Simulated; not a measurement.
Values are calculated unless marked as measured or tabulated.
All-electron atom: neutral meitnerium in [Hg] 5f14 6p4 6d7 7s2 7d2 (a chosen configuration; the ground configuration is not known).

Code: a radial shooting solver on a logarithmic mesh with Libxc functionals. Model: scalar-relativistic Kohn-Sham, PBE, spin-unpolarised, spherical densities, point nucleus.

Energy parts (eV):
| part | energy |
|---|---|
| total | -1189082.56 |
| kinetic | 1560939.41 |
| electron-nucleus | -3157060.33 |
| Hartree | 424679.74 |
| exchange-correlation | -17641.37 |

Orbitals (lengths in bohr, moments of r in powers of bohr; <r^-3> diverges for s and p1/2; r(90%) holds 90 % of the orbital's charge):
1s: occ. 2; eigenvalue (eV) -179660.5; <r^4> 7.250e-08; <r^2> 0.0001529; r(90%) 0.0195
2s: occ. 2; eigenvalue (eV) -36106.35; <r^4> 9.007e-06; <r^2> 0.002235; r(90%) 0.0681
2p: occ. 6; eigenvalue (eV) -27467.91; <r^4> 0.00001058; <r^2> 0.002286; r(90%) 0.0709; <r^-3> 102100
3s: occ. 2; eigenvalue (eV) -9606.476; <r^4> 0.0003206; <r^2> 0.01452; r(90%) 0.166
3p: occ. 6; eigenvalue (eV) -7296.977; <r^4> 0.0004642; <r^2> 0.01721; r(90%) 0.182; <r^-3> 26560
3d: occ. 10; eigenvalue (eV) -5849.992; <r^4> 0.0003717; <r^2> 0.01464; r(90%) 0.173; <r^-3> 2419
4s: occ. 2; eigenvalue (eV) -2709.705; <r^4> 0.006034; <r^2> 0.06509; r(90%) 0.343
4p: occ. 6; eigenvalue (eV) -1963.554; <r^4> 0.009646; <r^2> 0.08172; r(90%) 0.386; <r^-3> 7613
4d: occ. 10; eigenvalue (eV) -1412.475; <r^4> 0.01175; <r^2> 0.08814; r(90%) 0.408; <r^-3> 651.2
4f: occ. 14; eigenvalue (eV) -889.0165; <r^4> 0.01092; <r^2> 0.08041; r(90%) 0.402; <r^-3> 152.5
5s: occ. 2; eigenvalue (eV) -693.3046; <r^4> 0.08974; <r^2> 0.2543; r(90%) 0.671
5p: occ. 6; eigenvalue (eV) -447.9808; <r^4> 0.1632; <r^2> 0.3404; r(90%) 0.780; <r^-3> 2121
5d: occ. 10; eigenvalue (eV) -250.3095; <r^4> 0.2870; <r^2> 0.4419; r(90%) 0.901; <r^-3> 158.2
5f: occ. 14; eigenvalue (eV) -68.7134; <r^4> 0.8161; <r^2> 0.6907; r(90%) 1.17; <r^-3> 25.56
6s: occ. 2; eigenvalue (eV) -131.2067; <r^4> 1.660; <r^2> 1.088; r(90%) 1.39
6p: occ. 4; eigenvalue (eV) -67.1844; <r^4> 4.214; <r^2> 1.706; r(90%) 1.76; <r^-3> 406.7
6d: occ. 7; eigenvalue (eV) -19.1800; <r^4> 19.32; <r^2> 3.455; r(90%) 2.58; <r^-3> 18.16
7s: occ. 2; eigenvalue (eV) -18.2536; <r^4> 55.62; <r^2> 6.159; r(90%) 3.36
7p: occ. 0; eigenvalue (eV) -7.0610; <r^4> 268.3; <r^2> 13.02; r(90%) 5.00; <r^-3> 45.16
7d: occ. 2; eigenvalue (eV) -1.2011; <r^4> 5452; <r^2> 58.27; r(90%) 10.6; <r^-3> 0.6208

The highest occupied level is 7d at -1.201 eV. The configuration is held as typed, so some empty levels lie below it. The density falls to 0.001 e/bohr^3 at r = 5.02 bohr. Summed over all electrons, <r^2> = 181.6 bohr^2, which gives a Langevin (diamagnetic) susceptibility term of -144 x 10^-6 cm^3/mol.

The calculation behind this took 0.19 s of wall time on one thread (processor not recorded).
